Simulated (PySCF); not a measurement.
These compounds are isomers of formula C5H14OSi3.

A. `C#C[SiH2][SiH2]O[Si](C)(C)C`
B. SMILES CCOC1=C[SiH2]C1([SiH3])[SiH3]
C. SMILES C=C(C)/C(=C/[SiH3])[SiH2]O[SiH3]

Spectrum 1. $^{13}$C{$^{1}$H} NMR (computed): δ 179.3 (C), 84.3 (CH), 66.3 (CH2), 16.8 (CH3), 13.0 (C).

Spectrum 2. $^{13}$C{$^{1}$H} NMR (computed): δ 106.8 (CH), 84.6 (C), 3.1 (CH3).

Spectrum 3. $^{13}$C{$^{1}$H} NMR (computed): δ 177.6 (C), 165.7 (C), 142.3 (CH), 116.3 (CH2), 26.3 (CH3).

- GFN2-xTB geometry
- PBE0/pcSseg-1 with gauge-including orbitals
- code: PySCF 2.14
- one computed conformer, one averaged value for each set of equivalent atoms, gas phase, no relativistic terms

Shifts are taken against calculated references (same method and geometry level): $^{13}$C (σref 186.93) against TMS. Shifts are as computed. Against solution values, carbons near 30 ppm lie about +3 ppm off and those near 130 ppm about +5 ppm. Of 1309 compounds with measured shifts, 239 miss one by over three times the rms of a fit or turn the order of signals round; such compounds aren't used in these exercises.

Task: Which spectrum belongs to which compound?

Result: 1–B, 2–A, 3–C.

- Spectrum 1 (B): 5 $^{13}$C signals; δC 179.3 is an alkene carbon bearing oxygen; δC 84.3 is a β carbon of an enol-ether or enamine type C=C.
- Spectrum 2 (A): 3 $^{13}$C signals; δC 84.6 is an alkyne carbon; δC 3.1 is a methyl carbon bonded to Si.
- Spectrum 3 (C): 5 $^{13}$C signals; δC 142.3 is an alkene CH; δC 116.3 is a terminal =CH2 carbon.

Time and hardware: 3 timed runs behind this (PBE0/pcSseg-1 NMR shielding; inputs of 23 atoms) took 74 s to 2.3 min of wall time each, on one thread of Arm Neoverse N1 or Arm Neoverse V1. The hosts were shared with other jobs, which can slow a run.
